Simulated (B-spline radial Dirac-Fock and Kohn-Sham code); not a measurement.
**Auger decay of the 1s hole in Fr⁺**

System: francium as Fr⁺, configuration [Xe] 4f14 5d10 6s2 6p6.

These are calculated numbers from a radial atomic solver; the model is independent-particle rates on relativistic LDA orbitals of the hole state (multipoles up to L = 3, Coulomb Auger matrix elements, transition energies from Dirac-Fock). Kinetic energies are configuration averages from the vacuum level; the two-hole energies are estimated from single-hole states. The rates lack the Breit term, which in heavy atoms raises K-L1L1 and K-L1L2.

```tsv
transition	kinetic energy (eV)	width (meV)	share (%)
K-L1L1	63548.0	174	9.2
K-L1L2	64293.6	266	14.1
K-L2L2	64942.9	20.6	1.1
K-L1L3	67198.5	171	9.1
K-L2L3	67879.1	383	20.3
K-L3L3	70778.9	132	7.0
K-L1M1	77709.9	70.7	3.8
K-L1M2	78026.2	61.5	3.3
K-L2M1	78439.0	43.6	2.3
K-L1M3	78699.0	41.2	2.2
K-L2M3	79432.2	77.6	4.1
K-L1N1	81266.7	18.3	1.0
K-L3M1	81318.6	27.2	1.4
K-L1N2	81411.4	15.8	0.8
K-L1N3	81584.4	10.5	0.6
K-L3M2	81639.1	68.2	3.6
K-L2N1	82004.2	10.7	0.6
K-L3M3	82315.8	54.2	2.9
K-L2N3	82322.7	19.1	1.0
K-L3M4	82828.4	13.0	0.7
K-L3N2	85026.0	16.6	0.9
K-L3N3	85199.7	13.4	0.7
K-M1M2	92061.9	10.2	0.5
K-M2M3	93046.4	14.1	0.7
```

The listed channels hold 92 % of the non-radiative rate. Summed by principal shells, of 1.89 eV in all: KLL 60.9 %, KLM 26.2 %, KLN 6.6 %, KMM 2.7 %, KLO 1.5 %, KMN 1.3 %.
